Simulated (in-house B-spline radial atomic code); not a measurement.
Settings and results of a run for Zn7+. Computed with a B-spline radial code for spherical atoms: scalar-relativistic (X2C) PBE0, spin-polarised, spherical fractional occupations, Fermi nucleus of rms radius 3.9283 fm.

Command:
```bash
python run_scf.py task.json out
```
Settings (nuclear radius in fm, mass in u):
```
Z                30
configuration    [Ar] 3d5
hamiltonian      x2c
method           pbe0
spin_polarised   True
nucleus          fermi
rms_radius       3.9283
atomic_mass      63.92914
speed_of_light   137.035999084
```

Output (hartree, bohr):
```
 radial grid: 65 intervals, B-splines of order 8, outer radius 8.961 bohr

 iter        energy (Eh)    residual
    1       -1758.119864    1.17e+00
    2       -1774.315855    6.52e-01
    3       -1778.537023    1.81e-01
    4       -1778.948649    5.29e-02
    5       -1778.972884    2.42e-02
    6       -1778.981209    1.11e-03
    7       -1778.981220    2.08e-05
    8       -1778.981220    6.98e-07
    9       -1778.981220    1.05e-07

 total energy                     -1778.98122
 kinetic                            1812.4679
 electron-nucleus                  -4157.8477
 Hartree                             633.6030
 exact exchange                      -16.5885
 exchange-correlation                -50.6159

 orbital      occ     eigenvalue          <r>       <r^2>       <1/r>       r_max
 1s up      1.000      -357.5552    0.0499472  0.00336892       30.76      0.0325
 1s down    1.000      -357.5548    0.0499462  0.00336873     30.7603      0.0325
 2s up      1.000       -49.3367      0.22585   0.0602393     6.67371      0.1892
 2s down    1.000       -49.1339     0.225207   0.0598713     6.69383       0.189
 2p up      3.000       -43.5160     0.198369   0.0482592     6.46184      0.1522
 2p down    3.000       -43.3467     0.197593   0.0478365      6.4811      0.1519
 3s up      1.000       -10.6650      0.64771    0.480509     2.21493      0.5762
 3s down    1.000       -10.2895     0.652269    0.487505     2.19235      0.5778
 3p up      3.000        -8.8771     0.660461    0.507281     2.07996      0.5749
 3p down    3.000        -8.4711     0.667559    0.518649      2.0519      0.5775
 3d up      5.000        -5.9831     0.668031    0.537091     1.85266      0.5176
```


One-electron X2C: radii and densities carry no picture-change correction, so inner-shell <1/r> comes out high (for 1s by about 2 % at Z = 33, 5 % at 54, 10 % at 75, 30 % at 118) and <r> low.

Time and hardware: the calculation behind this needed 0.1 s on one thread (processor not recorded).
